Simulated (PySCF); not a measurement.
An unknown is described by computed data only.

Formula: C7H7NS.

- Triplet: lowest triplet excitation (Tamm–Dancoff): 1.91 eV [TDA PBE0/def2-SVPD]
- Rotational structure: rotational constants A, B, C: 4.593, 0.370, 0.351 GHz [GFN2-xTB]
- NMR, other nuclei: isotropic shieldings of nuclei other than C and H, by class: -33 (1 N), -624 (1 S) ppm [GIAO PBE0/pcSseg-1]
- Dipole: 3.03 D [PBE0/def2-SVPD]
- UV, first state: lowest singlet excitation: 2.44 eV (508 nm, f = 0.000) [TDDFT PBE0/def2-SVPD]
- 1H NMR: chemical shifts (computed TMS as zero) by class: 11.20 (1 H), 3.95 (2 H), 2.73 (2 H), 2.43 (2 H) ppm [GIAO PBE0/pcSseg-1]
- Polarisability: 109.6 au [PBE0/def2-SVPD]
- UV, strongest line: among the 6 lowest singlet transitions: S5 at 6.19 eV (200 nm, f = 0.199) [TDDFT PBE0/def2-SVPD]
- 13C NMR: chemical shifts (computed TMS as zero) by class: 262.2 (1 C), 122.7 (1 C), 91.8 (1 C), 82.9 (1 C), 45.8 (1 C), 20.5 (1 C), 18.8 (1 C) ppm [GIAO PBE0/pcSseg-1]

The electronic properties come from PySCF, for the isolated species, density fitting. Levels stand in brackets. Geometry: GFN2-xTB, one conformer, isolated molecule. NMR values are class means; diastereotopic atoms form classes of their own.

**Question.** Propose a structure and show how it fits.

**Answer.** Numbering: `[N:1]#[C:2][CH2:3][CH2:4][C:5]#[C:6][CH2:7][CH:8]=[S:9]`. Its formula, C7H7NS, gives 5 degrees of unsaturation: 0 rings and 5 π bonds in the structure found. 7 carbons fall into 7 classes; from least to most shielded: thiocarbonyl carbon [C8] (262.2 ppm), nitrile carbon [C2] (122.7 ppm), alkyne carbon [C5] (91.8 ppm), alkyne carbon [C6] (82.9 ppm), propargylic carbon [C7] (45.8 ppm), propargylic carbon [C4] (20.5 ppm), sp3 carbon next to a nitrile [C3] (18.8 ppm). Hydrogen classes from least to most shielded: 1 H on a thiocarbonyl carbon, C8 (11.20 ppm), 2 H on a propargylic carbon, C7 (3.95 ppm), 2 H on a propargylic carbon, C4 (2.73 ppm), 2 H on an sp3 carbon next to a nitrile, C3 (2.43 ppm). The other shieldings belong to: -33 ppm, nitrile nitrogen [N1]; -624 ppm, thiocarbonyl sulfur [S9]. S1 is mainly HOMO→LUMO (weight 0.99); the largest Löwdin shares of the orbital it empties are 0.74 on the thiocarbonyl sulfur, 0.14 on the thiocarbonyl carbon and 0.04 on a propargylic carbon, of the orbital it fills 0.44 on the thiocarbonyl sulfur, 0.41 on the thiocarbonyl carbon and 0.05 on a propargylic carbon. The optimised geometry has point group C1 and is an asymmetric top. Structure: `N#CCCC#CCC=S`. Computed isomers that give other values at the same levels: `C=Nc1cccc(S)c1` (13C chemical shifts (computed TMS as zero) by class: 157.9 (1 C), 154.9 (1 C), 143.7 (1 C), 135.3 (1 C), 127.5 (1 C), 127.1 (1 C), 115.4 (1 C) ppm); `CCc1cc(C#N)cs1` (rotational constant A: 3.132 GHz; this holds for the one conformer computed); `N#C[C@@]12[C@H]3[C@@H](S)[C@@H]1C[C@H]32` (rotational constant A: 1.998 GHz; this holds for the one conformer computed). The assignments are read from this structure; whether some other isomer fits the data as well wasn't checked.

Conformer computed: `[N:1]#[C:2][CH2:3][CH2:4][C:5]#[C:6][CH2:7][CH:8]=[S:9]`: C2–C3–C4–C5 180°, C6–C7–C8–S9 -132°.

Time and hardware: 5 timed runs behind this (inputs of 16 atoms) needed 50 to 89 s of wall time each (median 72 s), on one thread of Arm Neoverse N1 (where recorded). Among them: PBE0/pcSseg-1 NMR shielding (2 runs), 55 to 89 s each; TDDFT PBE0/def2-SVPD, 79 s. Each time covers all that its run computed. Some hosts were shared, so the times are rough.
